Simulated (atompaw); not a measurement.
## Cutoff test, Ni (Z = 28), PAW (atompaw)

* Element: Ni (Z = 28)
* Generator: atompaw 4.2.0.5
* Type: PAW
* Functional: PBE
* Relativity: scalar-relativistic
* Frozen core: [Ar]
* Valence charge: 10
* Reference configuration: 3d8 4s1.75 4p0 (charge +0.25)
* Partial waves: 4s (bound): rc 2.80 bohr; 4s channel at 1.5 Ry: rc 2.80 bohr; 4p (bound, empty): rc 2.80 bohr; 4p channel at 1.1 Ry: rc 2.80 bohr; 3d (bound): rc 1.10 bohr; 3d channel at 1.4 Ry: rc 1.10 bohr
* Local potential: troulliermartins scheme with l = 3 at -0.5 Ry, radius 2.40 bohr
* Core correction: smooth core density matched at 1.65 bohr
* Augmentation charge: sinc compensation charge, radius 2.15 bohr; PAW radius 2.80 bohr; waves and projectors: custom rrkj vanderbiltortho

The pseudo-atom Hamiltonian at the reference potential is diagonalised in spherical Bessel functions j_l(qr) that vanish at 20 bohr, with q² up to the cutoff. All-electron valence levels (Ry): 4s -0.5456, 4p -0.1963, 3d -0.8073.

Problem. How do the lowest levels (Ry) of each channel move with the cutoff, and are there ghosts?

Solution.

```tsv
cutoff (Ry)	s #1	p #1	d #1	f #1	Σ f·Δε (mRy)
8	-0.5456	-0.1962	0.0125	0.0750	6559.2
21	-0.5456	-0.1963	0.0059	0.0750	6506.6
45	-0.5456	-0.1963	-0.2857	0.0750	4173.8
70	-0.5456	-0.1963	-0.7897	0.0750	141.4
120	-0.5456	-0.1963	-0.8065	0.0750	6.8
230	-0.5456	-0.1963	-0.8074	0.0750	0.2
400	-0.5456	-0.1963	-0.8074	0.0750	0.0
```

Result: no extra level below or beside the all-electron valence levels (s, p, d, f tested); 10 mRy is reached at 110 Ry and 1 mRy at 180 Ry.

Time and hardware: the atompaw run behind this needed 3.6 s on one thread (processor not recorded).
